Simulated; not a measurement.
Species: Ac. Configuration: [Rn] 6d1 7s2 (the NIST ground configuration). Method: scalar-relativistic Kohn-Sham, r2SCAN, spin-polarised, spherical densities, finite nucleus; open shells are filled with parallel spins first (spin-orbit coupling, left out, can overturn this in heavy ions); meta-GGA in the generalised Kohn-Sham scheme; Fermi nuclear charge, rms radius 5.6697 fm; computed with a radial shooting solver on a logarithmic mesh with Libxc functionals.

Normalised radial functions P(r) = r R(r), r in bohr:

```
   r/bohr * 6d down, o 7p up (the largest magnitude, 0.532, reaches the edge; | marks zero, & curves that meet)
 0.001096                             &
   0.0018                             &
 0.002979                             &
 0.004892                             &
 0.008033                             *o
   0.0133                             *o
  0.02184                             |*o
  0.03586                             | &
  0.05936                             o   *
  0.09747                          o  |     *
   0.1601                            o*
   0.2649                     *       |   o
   0.4351                            o*
   0.7145                       o     |            *
    1.183                            *|      o
    1.942     *                       |       o
    3.189  *              o           |
    5.279      o      *               |
    8.669                o       *    |
    14.24                          o  *
```

6d down (empty): eigenvalue -1.764 eV, 3 radial nodes at r = 0.162, 0.439, 1.17 bohr, <r> = 3.62 bohr, 90 % of the charge inside 5.79 bohr. 7p up (empty): eigenvalue -1.141 eV, 5 radial nodes at r = 0.0621, 0.177, 0.409, 0.931, 2.41 bohr, <r> = 6.07 bohr, 90 % of the charge inside 9.02 bohr.

Timing: the run behind this took 0.39 s (wall time) on one thread (processor not recorded).
